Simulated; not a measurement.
Cost and result for the atomization energy of C₂H₅ClGa (`[CH2][Ga]([CH3])[Cl]`) radical (9 atoms, 8 bonds).

```xyz
9

C    -0.706   -0.902   -1.611
Ga   -0.307    0.364   -0.215
C     0.831    0.217    1.362
Cl   -1.306    2.268   -0.475
H    -0.294   -1.907   -1.644
H    -1.371   -0.658   -2.434
H     0.256    0.472    2.255
H     1.244   -0.786    1.477
H     1.653    0.932    1.286
```

Total charge 0; spin multiplicity 2. Correlated methods include outer-core shells of Ga, which these sets cover unevenly. Scalar relativity is left out up to krypton. The geometry is a stationary point of PBE0-D4/def2-TZVP. Program: an electronic-structure code. All runs use 4 threads of an Intel Xeon 6975P-C on a shared host. Times are those of one run each, without the atoms' runs, and a repeat can differ threefold. Electronic energies, without spin–orbit coupling; frozen cores. CCSD(T)/CBS adds CCSD(T) − MP2 in def2-TZVPP to the MP2 limit, and its time is that of the two runs behind it. T1 = 0.012; ⟨S²⟩ of the reference is 0.76. With those shells the extrapolation isn't a true limit. B3LYP takes the VWN-RPA correlation (the form of Gaussian; ORCA's B3LYP/G).

CCSD(T)/CBS is a level of theory with its own doubt, some kJ/mol a heavy atom from the limit and from the frozen cores, so smaller differences don't rank the functionals.

| level | functions | wall time | atomization (kcal/mol) | difference from CCSD(T)/CBS | per bond |
| --- | --- | --- | --- | --- | --- |
| BLYP-D4/def2-TZVPP | 222 | 1.7 s | 715.0 | -11.8 | -1.5 |
| PBE0-D4/def2-TZVPP | 222 | 2.5 s | 729.4 | 2.6 | 0.3 |
| B3LYP-D4/def2-TZVPP (with forces) | 222 | 3 s | 721.5 | -5.3 | -0.7 |
| CAM-B3LYP-D4/def2-TZVPP | 222 | 3.2 s | 725.9 | -0.9 | -0.1 |
| BHLYP-D4/def2-TZVPP | 222 | 3.3 s | 710.0 | -16.8 | -2.1 |
| r2SCAN-D4/def2-TZVPP (with forces) | 222 | 3.4 s | 733.4 | 6.6 | 0.8 |
| B2PLYP/def2-TZVPP | 222 | 3.8 s | 717.0 | -9.8 | -1.2 |
| r2SCANh-D4/def2-TZVPP | 222 | 4 s | 730.6 | 3.8 | 0.5 |
| ωB97X-V/def2-TZVPP | 222 | 5.5 s | 727.4 | 0.6 | 0.1 |
| CCSD(T)/def2-SVP | 103 | 8 s | 691.1 | -35.7 | -4.5 |
| MP2/def2-QZVPP | 423 | 15 s | 729.6 | 2.8 | 0.4 |
| CCSD(T)/def2-TZVPP | 222 | 2.9 min | 712.7 | -14.1 | -1.8 |
| CCSD(T)/CBS(def2) | – | 3.2 min | 726.8 | 0.0 | 0.0 |

Leaving LDA and LC-ωPBE aside and taking each functional with its dispersion term where it has one, the values, not all of them listed here, spread over 24.5 kcal/mol, from BHLYP-D4 to PBE-D4. LDA lies +87.0 kcal/mol from PBE without D4, its usual overbinding. From PBE to PBE0 (25 % exact exchange), in def2-TZVPP and without D4, the atomization energy moves by −4.6 kcal/mol: exact exchange takes away binding that semilocal exchange gives to molecules. The D4 term adds +6.9 kcal/mol with B3LYP and +3.6 kcal/mol with PBE0; it sums over pairs of atoms, weighted by their polarisabilities, and B3LYP, whose exchange is more repulsive, gets the larger term.
